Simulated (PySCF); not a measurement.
C₄H₃NO, SMILES N#CC1=CCO1.

Coordinates come from a B3LYP-D3(BJ)/def2-SVP optimisation. The structure was generated by enumeration, and PubChem lists no compound with its InChIKey, so it may never have been made.

Two levels are set side by side: TDDFT-PBE/def2-SVPD (PySCF) and TDDFT-LC-ωPBE/def2-SVPD (PySCF). Vertical, same geometry. The lowest singlet is HOMO→LUMO+1 100 % with PBE and HOMO→LUMO 96 % with the other functional; states are paired by order. Differences are taken from unrounded values.

```json
[
 {"quantity": "lowest singlet excitation (eV)", "TDDFT-PBE": "4.89"},
 {"quantity": "lowest triplet excitation (TDA) (eV)", "TDDFT-PBE": "3.10"},
 {"quantity": "first bright state (f over 0.05) (eV)", "TDDFT-PBE": "4.89"},
 {"quantity": "its oscillator strength", "TDDFT-PBE": "0.10"}
]
```

Question: These are the TDDFT-PBE values. What does TDDFT-LC-ωPBE give? (The exact figures need the calculation; the answer reports its results.)

Answer: 
```json
[
 {"quantity": "lowest singlet excitation (eV)", "TDDFT-LC-ωPBE": "5.65", "TDDFT-PBE minus TDDFT-LC-ωPBE": "-0.76"},
 {"quantity": "lowest triplet excitation (TDA) (eV)", "TDDFT-LC-ωPBE": "3.11", "TDDFT-PBE minus TDDFT-LC-ωPBE": "-0.01"},
 {"quantity": "first bright state (f over 0.05) (eV)", "TDDFT-LC-ωPBE": "5.65", "TDDFT-PBE minus TDDFT-LC-ωPBE": "-0.75"},
 {"quantity": "its oscillator strength", "TDDFT-LC-ωPBE": "0.20", "TDDFT-PBE minus TDDFT-LC-ωPBE": "-0.10"}
]
```

A lower first singlet is the usual sign of a functional without exact exchange. Differences between two approximate levels are no errors against the true value.

Rough cost on one machine, each run with all the roots and properties that it gave: TDDFT-LC-ωPBE against TDDFT-PBE about 8 times.
